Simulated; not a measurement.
Reactions of `C[CH2][Mg][O]C`.

Calculated with an electronic-structure code (gas phase, PBE0-D4/def2-TZVP geometries, no zero-point term in ΔE). CCSD(T)/CBS adds triple-zeta CCSD(T) − MP2 to the extrapolated MP2 energy (def2 sets, frozen cores). This one scheme is used for every species. DFT in def2-TZVPP. B3LYP here is the variant with VWN-RPA as its local correlation; programs differ in this. Elements past krypton have def2 core potentials. For Br, I, Mg outer-core shells are correlated without core-valence functions, which leaves a few kJ/mol of doubt a bond. Scalar relativity is left out up to krypton. One conformer a species, not always the lowest.

```csv
reaction,B3LYP-D4 (kJ/mol),MP2/CBS(def2) (kJ/mol),CCSD(T)/CBS(def2) (kJ/mol)
`C[CH2][Mg][O]C` + `N[SiH2]I` → `C[O][Mg][NH2]` + `CC[SiH2]I`,-22,-28,-25
`C[CH2][Mg][O]C` + `O[SiH3]` → `C[O][Mg][O][SiH3]` + `CC`,-185,-192,-188
`C[CH2][Mg][O]C` + `NB(F)[SiH3]` → `C[SiH2]B(N)F` + `C[O][Mg][CH3]`,-61,-65,-62
`C[CH2][Mg][O]C` + H₂O → `C[O][Mg][OH]` + `CC`,-149,-149,-144
`C[CH2][Mg][O]C` + `CBNC` → `CBN(C)C` + `C[CH2][Mg][OH]`,-26,-38,-33
`C[CH2][Mg][O]C` + `CC` → `C[CH2][Mg][CH2]C` + CH₃OH,165,165,161
`C[CH2][Mg][O]C` + `[OH][Al]([OH])[Br]` → `C[O][Al]([OH])[Br]` + `C[CH2][Mg][OH]`,1,1,2
`C[CH2][Mg][O]C` + `NN` → `CCNN` + `C[O][MgH]`,19,32,27
`C[CH2][Mg][O]C` + `CSS` → `C[O][MgH]` + `CCSSC`,-6,0,1
`C[CH2][Mg][O]C` + `[SiH3]O[SiH](Cl)O[SiH3]` → `C[O][Mg][O][SiH3]` + `CC[SiH](Cl)O[SiH3]`,-50,-60,-56
```

Largest T1 diagnostic: 0.013, for `NB(F)[SiH3]`.

Wall times of runs on species here (3 to 15 atoms): PBE0-D4/def2-TZVPP single point (26 runs), 0.2 to 5.5 s each on 2 to 4 threads, plus one NVIDIA H100 GPU for 3 of the runs; PBE0-D4/def2-TZVP vibrational analysis (24 runs), 0.8 s to 5.3 min each on 2 to 4 threads, plus one NVIDIA H100 GPU for 3 of the runs. They ran on various AMD EPYC, Arm Neoverse and Intel Xeon processors (where recorded). Some hosts and some GPUs were shared, and the program was a development build.
